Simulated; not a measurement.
Species: Rn I. Configuration: [Rn].

All-electron calculation, scalar-relativistic Kohn-Sham, PBE, spin-polarised, spherical densities, finite nucleus; Fermi nuclear charge, rms radius 5.6915 fm. Program: a radial shooting solver on a logarithmic mesh with Libxc functionals.

Energy parts (eV):
| part | energy |
|---|---|
| total | -640756.96 |
| kinetic | 734210.01 |
| electron-nucleus | -1607137.06 |
| Hartree | 243583.70 |
| exchange-correlation | -11413.62 |

Orbitals (lengths in bohr, moments of r in powers of bohr; r(max) is where P^2 peaks):
orbital  occ.  eigenvalue (eV)    r(max)      <r^2>
1s          2        -98551.86  0.009128  0.0003153
2s          2        -17947.94   0.05343   0.004753
2p          6        -15225.89   0.04490   0.004119
3s          2        -4401.938    0.1508    0.03048
3p          6        -3631.802    0.1519    0.03196
3d         10        -2892.132    0.1239    0.02651
4s          2        -1049.359    0.3375     0.1435
4p          6        -797.0798    0.3577     0.1654
4d         10        -519.3667    0.3622     0.1832
4f         14        -216.6947    0.3208     0.1963
5s          2        -201.4267    0.7199     0.6615
5p          6        -127.7970    0.8008     0.8521
5d         10         -46.2767    0.9349      1.327
6s          2         -21.8453     1.647      3.914
6p          6          -7.7175     2.064      7.054

The highest occupied level is 6p at -7.717 eV. The density falls to 0.001 e/bohr^3 at r = 4.57 bohr. The electron density at the nucleus is 4.094e+06 e/bohr^3 (large components only). For comparison, the ionisation energy in NIST's Atomic Spectra Database is 10.749 eV (measured). In exact Kohn-Sham theory the highest level is minus the ionisation energy, but local and semilocal functionals leave it too shallow, through self-interaction and a potential that decays too fast; potentials with the right tail come closer. Summed over all electrons, <r^2> = 76.27 bohr^2, which gives a Langevin (diamagnetic) susceptibility term of -60.4 x 10^-6 cm^3/mol.

Beside tabulated values, note that scalar-relativistic runs lack spin-orbit coupling.

Run time: the calculation behind this took 0.3 s of wall time on one thread (processor not recorded).
